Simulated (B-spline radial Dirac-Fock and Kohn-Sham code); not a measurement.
Energy-loss ionisation edge O2 of Th

System: atomic thorium in the configuration 1s2 2s2 2p6 3s2 3p6 3d10 4s2 4p6 4d10 4f14 5s2 5p6 5d10 6s2 6p6 6d2 7s2. Level of theory: the first Born approximation with generalised oscillator strengths from a Dirac-Hartree-Slater potential (longitudinal and transverse terms; continuum final states only, so no white lines or fine structure); a B-spline atomic structure program. The edge is taken at 229.0 eV (tabulated value).

Partial cross sections σ(β, Δ) in barn, integrated over a window Δ above the edge and up to the collection semi-angle β, for parallel illumination:

```
E₀ (kV)  β (mrad)  Δ = 25 eV  Δ = 50 eV  Δ = 100 eV  Δ = 200 eV  Δ = 300 eV
     60         5        328        529         742         903         966
     60        50       2200       3910        6170        8080        8730
     80         5        328        532         751         923         992
     80        50       1890       3390        5460        7350        8020
    100        10        544        896        1280        1590        1730
    100       100       1760       3220        5410        7860        9050
    120         5        319        521         742         921         997
    120        50       1500       2720        4470        6240        6950
    120       100       1550       2830        4760        6920        7980
    200         5        309        507         726         909         990
    200        10        498        829        1190        1490        1620
    300         5          ?          ?           ?           ?           ?
    300        10        500        841        1220        1530        1650
    300       100        928       1690        2830        4100        4720
```

Question: Give the row for 300 kV and 5 mrad.

Answer: 310 b for 25 eV, 511 b for 50 eV, 734 b for 100 eV, 921 b for 200 eV, 1010 b for 300 eV.

Values without a named source are computed, but for edge energies of neutral atoms, which are taken from tables.
